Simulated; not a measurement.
Results of a calculation; reference values are marked as such.
Correlation energies from several functionals, in hartree. Species: Pt37+ [Kr] 4d5; Hs2+ [Rn] 5f14 6d5 7s1; Cd [Kr] 4d10 5s2; N [He] 2s2 2p3. Code: a radial shooting solver on a logarithmic mesh with Libxc functionals. Model: non-relativistic Kohn-Sham, PBE, spin-polarised, spherical densities, point nucleus. Every spin shell is full or empty, so the densities are truly spherical. Functionals are evaluated on that one density, not self-consistently.

| functional | Pt37+ | Hs2+ | Cd | N |
|---|---|---|---|---|
| PW92 | -4.9223 | -11.560 | -4.5509 | -0.42616 |
| VWN5 | -4.9401 | -11.605 | -4.5708 | -0.42858 |
| Wigner | -2.1940 | -5.6358 | -2.5600 | -0.26713 |
| Chachiyo | -4.8742 | -11.443 | -4.4898 | -0.41254 |
| PBE | -2.4500 | -6.9925 | -2.5342 | -0.17861 |
| PBEsol | -2.7982 | -7.7721 | -2.8705 | -0.21466 |
| LYP | -2.2898 | -5.8891 | -2.4248 | -0.19242 |
| P86 | -2.9757 | -7.8109 | -2.8749 | -0.19573 |
| OP (B88) | -2.2609 | -5.8077 | -2.3502 | -0.19313 |
| revTPSS | -2.4716 | -7.0273 | -2.5696 | -0.19172 |
| SCAN | -2.4530 | -7.0475 | -2.5396 | -0.18043 |

Timing: 4 timed runs behind this took 0.16 to 0.55 s of wall time each, on one thread of Arm Neoverse N1. The hosts were shared, so the times are rough.
